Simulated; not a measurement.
Values are calculated unless marked as measured or tabulated.
Excited configurations of Hs II: one electron is placed in a higher orbital outside [Rn] 5f14 6d5 7s1. The ground configuration is [Rn] 5f14 6d5 7s2. Code: a radial shooting solver on a logarithmic mesh with Libxc functionals. Model: scalar-relativistic Kohn-Sham, PBEsol, spin-polarised, spherical densities, finite nucleus; open shells are filled with parallel spins first (spin-orbit coupling, left out, can overturn this in heavy ions); Fermi nuclear charge, rms radius 5.97 fm (estimated from 0.836 A^(1/3) + 0.57 fm). Excitation = E - E(ground); binding = E(ion) - E, where the ion is the core of charge +2; n* = 2/sqrt(2 binding) in atomic units, and the quantum defect is n - n*.

| outer orbital | excitation (eV) | binding (eV) | n* | quantum defect | eigenvalue (eV) | <r> (bohr) |
|---|---|---|---|---|---|---|
| 6f | 13.979 | 3.768 | 3.800 | 2.200 | -2.598 | 7.778 |
| 7p | 6.105 | 11.642 | 2.162 | 4.838 | -8.762 | 3.545 |
| 7d | 12.184 | 5.563 | 3.128 | 3.872 | -4.110 | 6.225 |
| 7f | 15.111 | 2.637 | 4.543 | 2.457 | -1.949 | 13.12 |

The Delta-SCF ionisation energy is 17.748 eV (NIST Atomic Spectra Database: 18.2 eV, semi-empirical). Self-interaction in the functional shifts the binding energies and quantum defects, so they are the method's values and not measured ones. Open shells are spherical and high-spin; term and fine-structure splittings are not resolved. Spin-orbit splitting is averaged out at the scalar-relativistic level.

Cost: 6 timed runs behind this took 0.61 to 0.79 s of wall time each (median 0.63 s), on one thread (processor not recorded).
